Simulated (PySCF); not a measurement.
Choosing a molecule for a target property.

All species are isolated and taken at one optimised geometry (atoms past krypton carry core potentials, spin–orbit coupling is left out); the electronic structure was computed with PySCF and density fitting.

Dipoles, sizes and rotational constants follow the conformer. The torsions of the flexible species, by atom-mapped SMILES:
- `[O:1]=[CH:2][O:3][c:4]1[cH:5][cH:6][cH:7][n+:8]([AlH3-:9])[cH:10]1`: O1–C2–O3–C4 0°, C2–O3–C4–C5 -2°
- `[BH3-:1][N+:2]([CH3:3])([CH3:4])[CH2:5][CH2:6][CH3:7]`: B1–N2–C5–C6 179°, N2–C5–C6–C7 180°
- `[SH:1][c:2]1[cH:3][cH:4][cH:5][cH:6][c:7]1[SH:8]`: H–S1–C2–C3 -11°, H–S8–C7–C6 139°
- `[F:1][S:2][S:3][F:4]`: F1–S2–S3–F4 -89°

**Question.** Wanted: lowest triplet excitation (Tamm–Dancoff) between 4.2 eV and 6.6 eV (TDA B3LYP/def2-SVPD) and HOMO–LUMO gap below 7.7 eV (B3LYP/def2-SVPD), at PBE0-D3(BJ)/def2-SVP geometries. Which candidate meets both?
A. `N#[C][InH2]`
B. `[H][Ag]<-[PH](C)C`
C. `c1c(OC=O)ccc[n+]1[AlH3-]`
D. `[BH3-][N+](C)(C)CCC`
E. `CB(C)N`

**Answer.** A. Computed values:
```
                 species  lowest triplet excitation (Tamm–Dancoff)  HOMO–LUMO gap
c1c(OC=O)ccc[n+]1[AlH3-]                                   3.58 eV        4.45 eV
       [H][Ag]<-[PH](C)C                                   3.97 eV        5.07 eV
             N#[C][InH2]                                   4.49 eV        5.86 eV
                  CB(C)N                                   6.57 eV        7.93 eV
     [BH3-][N+](C)(C)CCC                                   6.70 eV        7.45 eV
```

**Question.** Wanted: electronic spatial extent ⟨r²⟩ about the centre of nuclear charge below 700 bohr² (B3LYP/def2-SVPD) and HOMO energy below -7.2 eV (B3LYP/def2-SVPD), at PBE0-D3(BJ)/def2-SVP geometries. Which candidate meets both?
A. `S(F)SF` (S2F2)
B. `[BH3-][N+](C)(C)CCC` (C5H16BN)
C. `Sc1ccccc1S` (C6H6S2)
D. `c1(OC=O)c[n+](ccc1)[AlH3-]` (C6H8AlNO2)

**Answer.** A. Computed values:
```
                               species  electronic spatial extent ⟨r²⟩ about the centre of nuclear charge  HOMO energy
                         S(F)SF (S2F2)                                                          453 bohr²     -8.45 eV
         [BH3-][N+](C)(C)CCC (C5H16BN)                                                         1042 bohr²     -7.40 eV
                   Sc1ccccc1S (C6H6S2)                                                         1334 bohr²     -6.23 eV
c1(OC=O)c[n+](ccc1)[AlH3-] (C6H8AlNO2)                                                         2132 bohr²     -7.00 eV
```

**Question.** Wanted: smallest rotational constant above 1 GHz (PBE0-D3(BJ)/def2-SVP) and static isotropic polarisability below 70 au (B3LYP/def2-SVPD), at PBE0-D3(BJ)/def2-SVP geometries. Which candidate meets both?
A. `[H][Ag]<-[PH](C)C` (C2H8AgP)
B. `FSSF` (S2F2)
C. `SC1=CC=CC=C1S` (C6H6S2)
D. `O=COC1=C[N+]([AlH3-])=CC=C1` (C6H8AlNO2)

**Answer.** B. Computed values:
| species | smallest rotational constant | static isotropic polarisability |
| --- | --- | --- |
| O=COC1=C[N+]([AlH3-])=CC=C1 (C6H8AlNO2) | 0.499 GHz | 119.2 au |
| SC1=CC=CC=C1S (C6H6S2) | 0.823 GHz | 113.8 au |
| [H][Ag]<-[PH](C)C (C2H8AgP) | 1.221 GHz | 89.6 au |
| FSSF (S2F2) | 2.526 GHz | 45.0 au |

**Question.** Wanted: vertical ionisation energy above 10.2 eV (ΔSCF B3LYP/def2-SVPD) and lowest singlet excitation below 6.8 eV (TDDFT B3LYP/def2-SVPD), at PBE0-D3(BJ)/def2-SVP geometries. Which candidate meets both?
A. `FSSF` (S2F2)
B. `[BH3-][N+](C)(C)CCC` (C5H16BN)
C. `[H][Ag]<-[PH](C)C` (C2H8AgP)
D. `CB(C)N` (C2H8BN)

**Answer.** A. Computed values:
```csv
species,vertical ionisation energy,lowest singlet excitation
[H][Ag]<-[PH](C)C (C2H8AgP),8.12 eV,4.37 eV
[BH3-][N+](C)(C)CCC (C5H16BN),9.91 eV,6.77 eV
CB(C)N (C2H8BN),10.49 eV,6.90 eV
FSSF (S2F2),11.06 eV,4.88 eV
```

Wall time of the runs: TDDFT B3LYP/def2-SVPD (7 runs, 4 to 23 atoms), 14 s to 14 min each; PBE0-D3(BJ)/def2-SVP geometry optimisation (4 runs, 4 to 18 atoms), 6.7 s to 5.5 min each. They ran on one thread of various Arm Neoverse and Intel Xeon processors (where recorded). Each time covers all that its run computed. Some hosts were shared with other jobs.
